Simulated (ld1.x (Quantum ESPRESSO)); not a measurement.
## LDA (PZ) TM dataset for S, non-relativistic all-electron reference.

Input for ld1.x (Quantum ESPRESSO) 7.5:

```
&input
   title='S', zed=16., rel=0, dft='PZ', iswitch=3,
   config='[Ne] 3s2 3p4',
   nld=2, rlderiv=0.85, eminld=-17.0, emaxld=5.0, deld=0.04
 /
 &inputp
   pseudotype=2, tm=.true., lloc=-2, rcloc=0.65,
   nlcc=.true., new_core_ps=.true., rcore=0.45,
   file_pseudopw='S.UPF', file_wfcaegen='ae.wfc', file_wfcncgen='nc.wfc', file_beta='beta', file_chi='chi'
 /
2
2S  1  0   2.00   0.00  0.65  0.65  0.0
2P  2  1   6.00   0.00  0.75  0.75  0.0
 &test
   configts(1)='2s2 2p6 3s2 3p4'
 /
```

Command:

```bash
ld1.x < S.in > S.out
```

Output (shortened: banner, matrices, multipoles, cross overlaps and the repeated all-electron block are left out):

```
Program LD1 v.7.5
     --------------------------- All-electron run ----------------------------

     S

     atomic number is 16.00
     dft =PZ   lsd =0 sic =0 latt =0  beta=0.20 tr2=1.0E-14
     Exchange-correlation= PZ
                           (   1   1   0   0   0   0   0)
     mesh =1151 r(mesh) =  99.72449 a.u. xmin = -7.00 dx = 0.01250
     1 Ry =  13.60569312 eV

     n l     nl                  e(Ry)          e(Ha)          e(eV)
     1 0     1S 1( 2.00)      -175.5813       -87.7907     -2388.9053
     2 0     2S 1( 2.00)       -15.3997        -7.6999      -209.5242
     2 1     2P 1( 6.00)       -11.5025        -5.7512      -156.4991
     3 0     3S 1( 2.00)        -1.2619        -0.6310       -17.1691
     3 1     3P 1( 4.00)        -0.5236        -0.2618        -7.1244

     final scf error:  9.7E-15 reached in  26 iterations

     Etot =    -793.418610 Ry,    -396.709305 Ha,  -10795.010119 eV

     Ekin =     791.753370 Ry,     395.876685 Ha,   10772.353382 eV
     Encl =   -1890.262035 Ry,    -945.131017 Ha,  -25718.325166 eV
     Eh   =     353.357456 Ry,     176.678728 Ha,    4807.673113 eV
     Exc  =     -48.267401 Ry,     -24.133701 Ha,    -656.711450 eV

     normalization and overlap integrals

     s(1S/1S) =  1.000000  <r> =   0.0976  <r2> =    0.0128  r(max) =   0.0641
     s(2S/2S) =  1.000000  <r> =   0.4831  <r2> =    0.2778  r(max) =   0.3926
     s(2P/2P) =  1.000000  <r> =   0.4441  <r2> =    0.2467  r(max) =   0.3254
     s(3S/3S) =  1.000000  <r> =   1.6999  <r2> =    3.3708  r(max) =   1.4048
     s(3P/3P) =  1.000000  <r> =   2.0724  <r2> =    5.1835  r(max) =   1.5919

     ------------------------ End of All-electron run ------------------------

     --------------------- Generating NC pseudopotential ---------------------

      Generating local potential from pseudized AE potential:
      Matching radius rcloc =   0.6500
      Enforcing V''(0)=0 (lloc=-2)

      Local pseudo, rcloc= 0.655 Estimated cut-off energy=    69.53 Ry

      Computing core charge for nlcc:

       r > 0.45 : true rho core
      Core charge pseudized with two Bessel functions
      Integrated core pseudo-charge :   6.10

      Wfc   2S  rcut= 0.655  Using Troullier-Martins method

      Wfc   2P  rcut= 0.743  Using Troullier-Martins method

     ------------------- End of pseudopotential generation -------------------

     Computing logarithmic derivative in   0.84678
     Computing logarithmic derivative in   0.84678
     Computing the partial wave expansion
     R is outside the sphere for l=    0 j= 0.00
     R is outside the sphere for l=    1 j= 0.00

     ---------------------- Testing the pseudopotential ----------------------

     S

     atomic number is 16.00   valence charge is 14.00
     dft =PZ   lsd =0 sic =0 latt =0  beta=0.20 tr2=1.0E-14
     mesh =1151 r(mesh) =  99.72449 xmin = -7.00 dx = 0.01250

     n l     nl             e AE (Ry)        e PS (Ry)    De AE-PS (Ry)
     1 0     2S   1( 2.00)      -15.39974      -15.39974        0.00000
     2 1     2P   1( 6.00)      -11.50247      -11.50247       -0.00000
     2 0     3S   1( 2.00)       -1.26190       -1.30086        0.03896  !
     3 1     3P   1( 4.00)       -0.52363       -0.49925       -0.02438  !

     eps = 7.8E-15  iter = 19

     Etot =    -793.418610 Ry,    -396.709305 Ha,  -10795.010119 eV
     Etotps =  -304.586064 Ry,    -152.293032 Ha,   -4144.104520 eV

     Ekin =     210.306501 Ry,     105.153251 Ha,    2861.365721 eV
     Encl =    -562.203244 Ry,    -281.101622 Ha,   -7649.164810 eV
     Ehrt =     203.389155 Ry,     101.694577 Ha,    2767.250425 eV
     Ecxc =     -35.347756 Ry,     -17.673878 Ha,    -480.930721 eV
     (Ecc =      -4.400298 Ry,      -2.200149 Ha,     -59.869105 eV)
     Epseu=    -120.730721 Ry,     -60.365360 Ha,   -1642.625135 eV

     ---------------------- End of pseudopotential test ----------------------
```

The potential misses its own reference levels by up to 0.5 eV. ld1.x takes every shell without a wave as core, so the model core holds the 3p, 3s electrons as well and exchange and correlation see them twice. This cancels in the reference configuration, but the file is broken for other ones, and its errors say nothing about a proper core correction.

Generation and configuration tests took about 1.3 s on one core of a shared server CPU.
